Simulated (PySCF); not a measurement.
C₆H₈O₂S.
Numbering: `[CH3:1][CH2:2][C:3]1=[CH:4][S:5](=[O:6])(=[O:7])[CH:8]=[CH:9]1`

Probes without a nucleus sit at each ring's centroid and 1 Å off its mean plane on both sides; NICS is minus the shielding there, NICSzz its component along the normal. Level: GIAO PBE0/pcSseg-1 (PySCF, non-relativistic, gas phase) on the GFN2-xTB geometry, one conformer.

Ring bond lengths (Å), with Mayer bond orders in brackets: C3–C4 1.328 (1.74), C4–S5 1.795 (0.87), S5–C8 1.803 (0.87), C8–C9 1.323 (1.77), C9–C3 1.471 (1.03).

Problem. What do the NICS probes read (ppm)?

Solution. 
```tsv
ring	type	NICS(0)	NICS(1), two faces	NICS(1)zz, two faces	rms pucker (Å)	centre to ring atoms, mean (Å)
C3–C4–S5–C8–C9	5-membered ring with S; formal bonds 2 double, 3 single	-0.8	-2.4 / -2.3	1.0 / 0.5	0.00	1.31
```

Problem. What can be read from them?

Solution. 
- C3–C4–S5–C8–C9: mean NICS(1)zz 0.8 ppm, near zero. S5 has four or more neighbours, so the value isn't read as a sign of a π ring current.

Problem. What is the mean of the two in-plane components of NICS at the first NICS(1) probe listed for ring C3–C4–S5–C8–C9, 1 Å off the ring?

Solution. The isotropic value is a third of the trace: (3 × -2.4 − (1.0))/2 = -4.1 ppm.

Problem. Give the inner angles of the rings and the Hirshfeld charges of the ring atoms.

Solution. 
- C3–C4–S5–C8–C9: C3 114.3° (+0.019 e), C4 109.2° (-0.075 e), S5 92.4° (+0.507 e), C8 108.2° (-0.059 e), C9 116.0° (-0.034 e); sum 540.0° against 540° for a flat convex ring.

Problem. How shielded are the nuclei of the rings and their hydrogens (means over atoms taken as equivalent)?

Solution. 
```
  atoms                      environment  σ isotropic (ppm)
     C3  fully substituted alkene carbon               36.1
     C4                 alkene CH carbon               52.1
     S5                  sulfonyl sulfur              160.5
     C8                 alkene CH carbon               42.4
     C9                 alkene CH carbon               51.2
H on C4                 vinylic hydrogen              25.44
H on C8                 vinylic hydrogen              25.03
H on C9                 vinylic hydrogen              25.18
```

The run took 26 s on an x86-64 server with one thread, no GPU, on a shared host. This is the whole shielding run at PBE0/pcSseg-1, SCF included.

The values belong to the conformer `[CH3:1][CH2:2][C:3]1=[CH:4][S:5](=[O:6])(=[O:7])[CH:8]=[CH:9]1`: C1–C2–C3–C4 107°.
